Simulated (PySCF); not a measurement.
PySCF input:

```python
from pyscf import gto, scf, dft

mol = gto.M(
    atom='''
    C    -0.00057125   -0.00152538    0.99189986
    C     0.00057125    0.00152538   -0.99189986
    H     1.07530683    0.00252215    1.13366731
    H    -0.54232627    0.92793247    1.13415883
    H    -0.53493815   -0.93568192    1.13129715
    H     0.53493815    0.93568192   -1.13129715
    H    -1.07530683   -0.00252215   -1.13366731
    H     0.54232627   -0.92793247   -1.13415883
    ''',
    basis='def2-tzvpd',
    charge=1,
    spin=1,
    verbose=4,
)

mf = scf.UHF(mol).density_fit(auxbasis='def2-universal-jkfit')
mf.conv_tol = 1e-9
mf.max_cycle = 100
mf.max_memory = 1500
mf.kernel()
if not mf.converged:
    mf = mf.newton()
    mf.kernel(mf.make_rdm1())
for _ in range(2):
    mo, _, stable, _ = mf.stability(return_status=True)
    if stable:
        break
    mf.kernel(mf.make_rdm1(mo, mf.mo_occ))
mf.analyze()
```

### Question
Predict the final energy.

### Answer
-78.88538 Eh (HF/def2-TZVPD).

It need not be the lowest isomer of its formula.
